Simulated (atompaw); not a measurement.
## Pseudopotential generation for B (Z = 5): PAW (atompaw), PBE, non-relativistic.

The input file (atompaw 4.2.0.5):

```
B 5
GGA-PBE loggrid 1500 logderivrange -3 5 201
2 2 0 0 0 0
2 1 1
0 0 0
c
v
v
2
2.65 2.55 2.15 2.05
y
0.35
n
y
0.3
n
y
0.1
n
custom polynom2 7 10 vanderbiltortho sinc
bessel
1.20
2.65
2.65
2.65
2.65
PWSCFOUT
UPFDX 0.0125d0 UPFXMIN -7.d0 UPFZMESH 5.d0
END
```

Command:

```bash
atompaw < B.input > B.log
```

Output (summary file):

```
[... start of the log left out ...]
 Total energy
   Total                    :      -49.19115291824792
   Valence                  :      -10.96311860332786

 PAW parameters:
       lmax =            2
         rc =    2.6486722658686297
        irc =         1032
   rc_shape =    2.5539313071266898
    rc_vloc =    2.1599183456491668
    rc_core =    2.0525219008609361
   Vloc: truncated form - Vps(r)=A.sin(qr)/r for r<rc
   Projector type: improved polynomial pseudization + Vanderbilt ortho.
   Sinc^2 compensation charge shape zeroed at   2.5539E+00

 Number of basis functions     5
 No.   n  nodes  l      Energy         Cp coeff         Occ
  1    2    1    0   -0.6937307E+00  0.3731520E+01  0.2000000E+01
  2  999    2    0    0.3500000E+00  0.1348923E+01  0.0000000E+00
  3    2    0    1   -0.2652360E+00 -0.4433584E+02  0.1000000E+01
  4  999    1    1    0.3000000E+00 -0.8472662E-02  0.0000000E+00
  5  999    0    2    0.1000000E+00 -0.2309398E+02  0.0000000E+00

 Eigenvalues of overlap operator (in the basis of projectors):
    1       -2.70074086E+00
    2        1.81718737E-03
    3        1.23520784E+02
    4        1.21275325E+03
    5        1.53759276E+04

The overlap operator has at least one negative eigenvalue!
It might be not positive definite...
Program is stopping.
This probably means that your projectors are too similar
or that your PAW basis is incomplete.
Advice: try to change your input parameters (f.i. : reference energies).
```

The run stopped because the overlap operator built from these waves and projectors is not positive definite.

The run took about 0.13 s on one core of a shared server CPU.
